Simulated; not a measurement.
Total energies of GaH2(NCO) (CH₂GaNO) from the program at PBE0-D4/def2-TZVP, gas phase (1 Eh = 27.2114 eV = 2625.5 kJ/mol). The reference geometry is relaxed at B3LYP-D4/def2-SVP.

```tsv
atom	x (Å)	y (Å)	z (Å)
Ga1	0.0330	1.1128	0.6567
H2	1.3979	1.4347	1.3377
H3	-1.2933	1.9319	0.6574
N4	-0.0182	-0.4584	-0.2919
C5	-0.0456	-1.5011	-0.8879
O6	-0.0737	-2.5199	-1.4721
```

```json
{"state": "charge 0 singlet", "geometry": "reference", "energy (Eh)": "-2093.78948"}
{"state": "charge 1 doublet", "geometry": "reference", "energy (Eh)": "-2093.41210"}
{"state": "free Ga atom (doublet)", "geometry": "–", "energy (Eh)": "-1924.55212"}
{"state": "free H atom (doublet)", "geometry": "–", "energy (Eh)": "-0.50104"}
{"state": "free N atom (quartet)", "geometry": "–", "energy (Eh)": "-54.54382"}
{"state": "free C atom (triplet)", "geometry": "–", "energy (Eh)": "-37.80537"}
{"state": "free O atom (triplet)", "geometry": "–", "energy (Eh)": "-75.01860"}
```

Question: Work out the vertical ionisation energy to the doublet.

Answer: E(charge 1 doublet) − E(charge 0 singlet) = -2093.41210 − (-2093.78948) = 0.37738 Eh = 10.27 eV. For comparison, −ε of the highest occupied level is 8.12 eV at this level, 2.15 eV less.

Question: What is the binding energy per atom against free atoms?

Answer: Atoms: 1 × (-1924.55212) + 2 × (-0.50104) + 1 × (-54.54382) + 1 × (-37.80537) + 1 × (-75.01860) = -2092.92199 Eh. Binding: -2092.92199 − (-2093.78948) = 0.86749 Eh = 23.61 eV, or 3.93 eV for each of 6 atoms (no zero-point energy, no counterpoise term).

Timing: of two timed runs behind this (PBE0-D4/def2-TZVP single point; inputs of 6 atoms), the shorter took 1 s of wall time and the longer 2.7 s, on 4 threads of AMD EPYC 7B13. Launch command: `dft run in.yaml --threads 4 --pin off --events-out ev --progress --plain --max-ram 3916MiB`. The hosts were shared, and the program was a development build.
